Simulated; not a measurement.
Reaction (hydrogenolysis of a Zn–C bond): `C[CH2][ZnH]` + H₂ → `[ZnH2]` + ethane

Gas-phase electronic energies from the program, PBE0-D4/def2-TZVP geometries. CBS: MP2 limit from def2 TZ/QZ plus the TZ coupled-cluster correction, frozen cores. This one scheme is used for every species. Functionals use def2-TZVPP. Scalar relativity is left out up to krypton.

**Question.** Is it downhill or uphill in electronic energy at CCSD(T)/CBS, and by how much? (An estimate is asked.)

**Answer.** The calculation gave: Downhill: ΔE = -11.3 kcal/mol.

**Question.** What do these levels give: PBE-D4, r2SCAN0-D4, BHLYP-D4, CAM-B3LYP-D4, LC-ωPBE, SCS-MP2/def2-QZVPP? (An estimate is asked.)

**Answer.** The calculation gave: PBE-D4 -11.1, r2SCAN0-D4 -13.2, BHLYP-D4 -15.1, CAM-B3LYP-D4 -14.1, LC-ωPBE -13.8, SCS-MP2/def2-QZVPP -11.5 kcal/mol.

Largest T1 diagnostic among the species: 0.016.

From PBE to PBE0 (25 % exact exchange), in def2-TZVPP and without D4, ΔE moves by −1.6 kcal/mol. The D4 term adds +1.4 kcal/mol with B3LYP and +0.8 kcal/mol with PBE0; it sums over pairs of atoms, weighted by their polarisabilities, and B3LYP, whose exchange is more repulsive, gets the larger term. At CCSD(T), def2-SVP lies −1.8 kcal/mol from the extrapolated value and def2-TZVPP −1.0 kcal/mol.

B3LYP here is the variant with VWN-RPA as its local correlation; programs differ in this.

Wall times of runs on species here (2 to 8 atoms): CCSD(T)/def2-SVP single point (2 runs), 0.1 to 0.5 s each; CCSD(T)/def2-QZVPP single point (2 runs), 0.15 s to 4.8 min each. They ran on 2 threads (processor not recorded). The program was a development build.
